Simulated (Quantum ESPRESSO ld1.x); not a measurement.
Q: All-electron atom: Np+ in [Hg] 5f4.25 6p5.75 6d1 7s1 (fractional occupations, a model configuration). All-electron calculation, Dirac Kohn-Sham, PW86 exchange with PBE correlation, spin-unpolarised, spherical densities, point nucleus; open shells are shared between the two j in proportion to 2j + 1. Program: ld1.x of Quantum ESPRESSO 7.5. Some entries of the table are withheld. Estimate them.

| orbital | occ. | eigenvalue (eV) | <1/r> (bohr^-1) |
|---|---|---|---|
| 1s1/2 | 2 | -118959.238 | 125.6 |
| 2s1/2 | 2 | -22309.743 | 31.79 |
| 2p1/2 | 2 | -21509.720 | 31.66 |
| 2p3/2 | 4 | -17467.405 | 23.07 |
| 3s1/2 | 2 | -5656.907 | 11.55 |
| 3p1/2 | 2 | -5295.094 | (1) |
| 3p3/2 | 4 | -4360.887 | (2) |
| 3d3/2 | 4 | -3794.590 | 9.061 |
| 3d5/2 | 6 | -3606.448 | 8.609 |
| 4s1/2 | 2 | -1456.595 | 4.945 |
| 4p1/2 | 2 | -1293.249 | 4.826 |
| 4p3/2 | 4 | -1048.602 | 4.051 |
| 4d3/2 | 4 | -790.511 | 3.870 |
| 4d5/2 | 6 | -745.703 | 3.712 |
| 4f5/2 | 6 | (3) | 3.448 |
| 4f7/2 | 8 | (4) | 3.389 |
| 5s1/2 | 2 | -329.886 | 2.195 |
| 5p1/2 | 2 | -266.226 | 2.081 |
| 5p3/2 | 4 | -207.957 | 1.794 |
| 5d3/2 | 4 | -115.072 | 1.572 |
| 5d5/2 | 6 | -106.399 | 1.513 |
| 6s1/2 | 2 | -55.423 | 0.9247 |
| 6p1/2 | 1.91667 | -37.029 | 0.8163 |
| 6p3/2 | 3.83333 | -27.596 | 0.6941 |
| 5f5/2 | 1.82143 | -10.515 | (5) |
| 7s1/2 | 1 | -9.599 | 0.3394 |
| 5f7/2 | 2.42857 | -9.560 | (6) |
| 6d3/2 | 0.4 | -8.322 | 0.4459 |
| 6d5/2 | 0.6 | -7.730 | 0.4230 |

A: 
(1) 3p1/2 <1/r> (bohr^-1): 11.43
(2) 3p3/2 <1/r> (bohr^-1): 9.160
(3) 4f5/2 eigenvalue (eV): -406.817
(4) 4f7/2 eigenvalue (eV): -395.030
(5) 5f5/2 <1/r> (bohr^-1): 0.9688
(6) 5f7/2 <1/r> (bohr^-1): 0.9404

Run time: the run behind this took 0.96 s of wall time on one thread (processor not recorded).
